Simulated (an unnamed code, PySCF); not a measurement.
H3FOSeSi (SMILES F[Se]O[SiH3]), singlet, geometry from GFN2-xTB. Base run: PySCF with CASSCF(2,2)/STO-3G.

Input for PySCF:
```python
from pyscf import gto, scf, mcscf
import numpy

mol = gto.Mole()
mol.atom = '''
    Se   -0.21996219    0.50407017    0.85703105
    F    -1.85031346    0.16979005    0.10386813
    O     0.71681567   -0.66962581   -0.06220884
    Si    1.06435174   -0.77465380   -1.67569757
    H    -0.16818257   -1.02746843   -2.41430702
    H     1.97472732   -1.90714851   -1.57775460
    H     1.68954113    0.47028017   -2.12437046
'''
mol.basis = 'sto-3g'
mol.verbose = 4
mol.build()

mf = scf.RHF(mol)
mf.kernel()
mc = mcscf.CASSCF(mf, 2, 2)
mc.fix_spin_(ss=0.0)
mc.kernel()
occ = numpy.linalg.eigvalsh(mc.fcisolver.make_rdm1(mc.ci, mc.ncas, mc.nelecas))[::-1]
ss = mc.fcisolver.spin_square(mc.ci, mc.ncas, mc.nelecas)[0]
print('natural occupations', occ.round(4), ' <S^2>', round(ss, 4))
```

Programs used: unnamed code, PySCF; a row that names a program was run with it.

The base run was repeated with changes; each row names its change, and settings that it needs were set with it.

```tsv
change	ΔE vs base (kcal/mol)	natural occupations	<S^2> of the state
base	0.000	1.91 0.09	0.00
state_average = 2 states	24.71	-	-
active space = 6 electrons, 8 orbitals	…	…	0.00
conv_tol = 1e-5	0.000	1.91 0.09	0.00
active space = 2 electrons, 3 orbitals	10.79	1.96 0.04 0.00	0.00
correction = SC-NEVPT2	…	1.91 0.09	0.00
fix_spin_ = off	0.000	1.91 0.09	0.00
active space = 6 electrons, 4 orbitals	…	…	0.00
orbitals = fixed (CASCI)	24.67	2.00 0.00	0.00
code = unnamed	0.011	-	-
active space = 8 electrons, 8 orbitals	-36.04	1.99 1.98 1.96 1.91 0.10 0.05 0.02 0.00	0.00
```

Problem. Complete the blanks.

Solution. 
- active space = 6 electrons, 8 orbitals, ΔE vs base (kcal/mol): -28.91
- active space = 6 electrons, 8 orbitals, natural occupations: 1.98 1.96 1.91 0.09 0.04 0.02 0.00 0.00
- correction = SC-NEVPT2, ΔE vs base (kcal/mol): -59.77
- active space = 6 electrons, 4 orbitals, ΔE vs base (kcal/mol): -1.30
- active space = 6 electrons, 4 orbitals, natural occupations: 2.00 2.00 1.92 0.09

Active orbitals are taken around the Fermi level unless the row says otherwise; CASSCF can end in different local minima, and two programs can end on different orbitals. State-averaged rows give the lowest state.
